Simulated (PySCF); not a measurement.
## Structure from NMR data

The spectra below were simulated for a compound C5H7F2NOSi.

1H NMR (600 MHz, computed): δ 6.09 (m, 1H), 4.70 (m, 1H), 4.50 (m, 1H), 4.36 (m, 1H), 4.34 (m, 1H), 1.62 (m, 1H), 1.43 (m, 1H).

13C{1H} NMR (computed): δ 110.1 (CH), 109.2 (C), 81.4 (CH), 66.0 (CH2), 16.7 (CH2).

Method: PBE0-D3(BJ)/def2-SVP structure, σ from GIAO-KT2/pcSseg-1, in PySCF 2.14 (no relativistic terms, gas phase, one conformer).

Scale: 1H and 13C against TMS (reference shieldings calculated alike).

Problem. Propose a structure and justify it.

Solution. 
Rings plus π bonds: 3 (1 ring in the answer). 5 carbon signals for 5 carbons: no two carbons are equivalent. Carbon types of the structure: 1 × C, 2 × CH, 2 × CH2, leaving 1 H on heteroatoms. δC 110.1: sp3 CH bonded to F and O; 2 electronegative neighbours deshield it. δC 109.2: nitrile carbon; this is the usual window of a C≡N carbon, which has no attached hydrogen. δC 81.4: sp3 CH bonded to F and Si; pulled downfield by the heteroatom. δC 66.0: sp3 CH2 bonded to O; the inductive effect lowers its shielding. δH 6.09: hydrogen on an sp3 CH bonded to F and O; its carbon carries F and O, an electronegative neighbour. δH 4.50: hydrogen on an sp3 CH bonded to F and Si; its carbon carries F, which withdraws density. δH 4.36, 4.34: hydrogen on an sp3 CH2 bonded to O; its carbon carries O, hence the downfield position.

The compound is `N#C[Si@@H]1C[C@@H](F)OC[C@@H]1F`.

The shifts were computed for this structure.

Splittings by 19F in the carbon and heteronuclear signals aren't shown, as no couplings were computed. Shifts are as computed. Against solution values, carbons near 30 ppm lie about +2 ppm off and those near 130 ppm about -5 ppm. Of 1211 compounds with measured shifts, 218 miss one by over three times the rms of a fit or turn the order of signals round; such compounds aren't used in these exercises. Multiplicities follow the n + 1 count of equivalent neighbours, as no J values were calculated; m marks all less simple cases, F and P coupling included.

Cost: the KT2/pcSseg-1 NMR shielding run behind this (17 atoms in its input) needed 36 s of wall time on one thread of Intel Xeon 6975P-C, with a peak memory of 0.79 GiB. The host was shared, so the time is rough.
